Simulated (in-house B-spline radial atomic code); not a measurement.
Inner levels of polonium as electrons are removed. A shift is the extra binding of the orbital against the neutral atom ([Xe] 4f14 5d10 6s2 6p4). Computed with a B-spline radial code for spherical atoms: non-relativistic Hartree-Fock, average of the configuration, point nuclei.

This level leaves out relativity, spin-orbit splitting included, which matters for heavy ions.

```
  ion      configuration  shift of 2p (eV)  shift of 1s (eV)  shift of 3d (eV)  radius of 2p (bohr)  radius of 1s (bohr)  radius of 3d (bohr)  Σ<r²> (bohr²)
Po27+     [Kr] 4d10 4f11            792.95            798.99            781.04             0.063916             0.018014              0.15685         5.8244
Po28+     [Kr] 4d10 4f10            856.49            861.37            844.88             0.063918             0.018014              0.15676         5.5628
Po29+      [Kr] 4d10 4f9            921.55            925.22            910.18             0.063921             0.018014              0.15668         5.3129
Po30+      [Kr] 4d10 4f8            988.13            990.54             976.9             0.063924             0.018014              0.15658          5.074
Po31+      [Kr] 4d10 4f7           1056.21           1057.33           1045.05             0.063927             0.018014              0.15648         4.8452
Po32+      [Kr] 4d10 4f6           1125.79           1125.57           1114.59             0.063931             0.018014              0.15637          4.626
Po33+      [Kr] 4d10 4f5           1196.86           1195.25           1185.53             0.063934             0.018014              0.15625         4.4157
Po34+      [Kr] 4d10 4f4           1269.42           1266.38           1257.85             0.063937             0.018014              0.15613         4.2137
Po35+      [Kr] 4d10 4f3           1343.45           1338.95           1331.53              0.06394             0.018014              0.15599         4.0196
Po36+      [Kr] 4d10 4f2           1418.96           1412.94           1406.56             0.063943             0.018014              0.15585          3.833
Po37+      [Kr] 4d10 4f1           1495.93           1488.36           1482.94             0.063947             0.018014              0.15571         3.6533
Po38+          [Kr] 4d10           1574.36           1565.21           1560.65              0.06395             0.018014              0.15555         3.4803
Po39+           [Kr] 4d9            1656.1           1648.29           1636.03              0.06394             0.018014              0.15557         3.2927
Po40+           [Kr] 4d8           1738.95           1732.53           1712.32              0.06393             0.018014               0.1554         3.1096
Po41+           [Kr] 4d7            1822.9           1817.95           1789.49              0.06392             0.018014              0.15522          2.931
Po42+           [Kr] 4d6           1907.94           1904.53           1867.55              0.06391             0.018015              0.15503         2.7566
Po43+           [Kr] 4d5           1994.08           1992.27            1946.5             0.063899             0.018015              0.15484         2.5863
Po44+           [Kr] 4d4           2081.31           2081.18           2026.32             0.063888             0.018015              0.15464           2.42
Po45+           [Kr] 4d3           2169.64           2171.25           2107.01             0.063876             0.018015              0.15444         2.2576
Po46+           [Kr] 4d2           2259.05           2262.48           2188.58             0.063864             0.018015              0.15424          2.099
Po47+           [Kr] 4d1           2349.54           2354.86           2271.03             0.063852             0.018015              0.15403          1.944
Po48+  [Ar] 3d10 4s2 4p6           2441.12           2448.41           2354.34             0.063839             0.018015              0.15382         1.7925
Po49+  [Ar] 3d10 4s2 4p5           2530.25           2544.11           2435.53             0.063829             0.018014              0.15363         1.6354
Po50+  [Ar] 3d10 4s2 4p4           2620.21           2640.79           2517.38             0.063817             0.018014              0.15344          1.481
```

Timing: 25 timed runs behind this took 0.04 to 0.2 s of wall time each (median 0.07 s), on one thread (processor not recorded).
